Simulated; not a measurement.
Nb21+, 20 electrons, occupied as [Ne] 3s1 3p6 3d2 4p1 (not the ground configuration). Calculated with a radial shooting solver on a logarithmic mesh with Libxc functionals: non-relativistic Kohn-Sham, PBE, spin-polarised, spherical densities, point nucleus; open shells are filled with parallel spins first (spin-orbit coupling, left out, can overturn this in heavy ions); relativity is left out, which matters for an element this heavy.

Unscreened Slater integrals over Kohn-Sham orbitals (hartree). They are taken over the spin-up orbitals.

| integral | value |
|---|---|
| F0(4p,4p) | 1.0901 |
| F2(4p,4p) | 0.56939 |
| F0(4p,3d) | 1.3787 |
| F2(4p,3d) | 0.40188 |
| G1(4p,3d) | 0.13014 |
| G3(4p,3d) | 0.13193 |
| F0(4p,3p) | 1.3532 |
| F2(4p,3p) | 0.43088 |
| G0(4p,3p) | 0.11458 |
| G2(4p,3p) | 0.13984 |
| F0(4p,3s) | 1.3425 |
| G1(4p,3s) | 0.11776 |
| F0(3d,3d) | 2.5220 |
| F2(3d,3d) | 1.2925 |
| F4(3d,3d) | 0.83332 |
| F0(3d,3p) | 2.3508 |
| F2(3d,3p) | 1.1387 |
| G1(3d,3p) | 1.2419 |
| G3(3d,3p) | 0.82252 |
| F0(3d,3s) | 2.3045 |
| G2(3d,3s) | 0.91719 |
| F0(3p,3p) | 2.2482 |
| F2(3p,3p) | 1.1380 |
| F0(3p,3s) | 2.2077 |
| G1(3p,3s) | 1.4370 |
| F0(3s,3s) | 2.1745 |

Derived for the open shells (J is the average intra-shell exchange parameter used in DFT+U). 3d: Racah B = F2/49 - 5 F4/441 = 0.01693 hartree, C = 35 F4/441 = 0.06614 hartree, C/B = 3.91, F4/F2 = 0.645, J = (F2 + F4)/14 = 0.1518 hartree. 4p: J = F2/5 = 0.1139 hartree.

The run behind this needed 0.11 s of wall time on one thread (processor not recorded).
